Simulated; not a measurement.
The numbers below are computed, except where a source is named.
Q: Valence configurations of Mt I (all share [Rn]). Code: a radial shooting solver on a logarithmic mesh with Libxc functionals. Model: Dirac Kohn-Sham, PBEsol, spin-unpolarised, spherical densities, finite nucleus; open shells are shared between the two j in proportion to 2j + 1; Fermi nuclear charge, rms radius 6.02 fm (estimated from 0.836 A^(1/3) + 0.57 fm). Order these by energy: 5f14 6d9; 5f14 6d7 7s2; 5f13 6d4 7s2 7p4; 5f14 6d7 7s1.5 7p0.5; 5f14 6d6 7s2 7p1; 5f12 6d5 7s2 7p4; 5f13 6d7 7s2 7p1; 5f14 6d5 7s2 7p2; 5f13 6d8 7s2; 5f14 6d8 7s1.

A: From the lowest, in eV above it: 5f14 6d7 7s2 0.000; 5f14 6d8 7s1 2.312; 5f14 6d7 7s1.5 7p0.5 3.486; 5f14 6d9 4.961; 5f14 6d6 7s2 7p1 5.534; 5f14 6d5 7s2 7p2 12.739; 5f13 6d8 7s2 45.654; 5f13 6d7 7s2 7p1 52.136; 5f13 6d4 7s2 7p4 82.260; 5f12 6d5 7s2 7p4 137.34. A standard periodic table (an extrapolation for this element) lists [Rn] 5f14 6d7 7s2 as the ground configuration; this level of theory agrees among the configurations tried. The energies are those of spherical spin-averaged densities, not of single terms.

Run times: 10 timed runs behind this needed 0.22 to 0.25 s of wall time each (median 0.23 s), on one thread (processor not recorded).
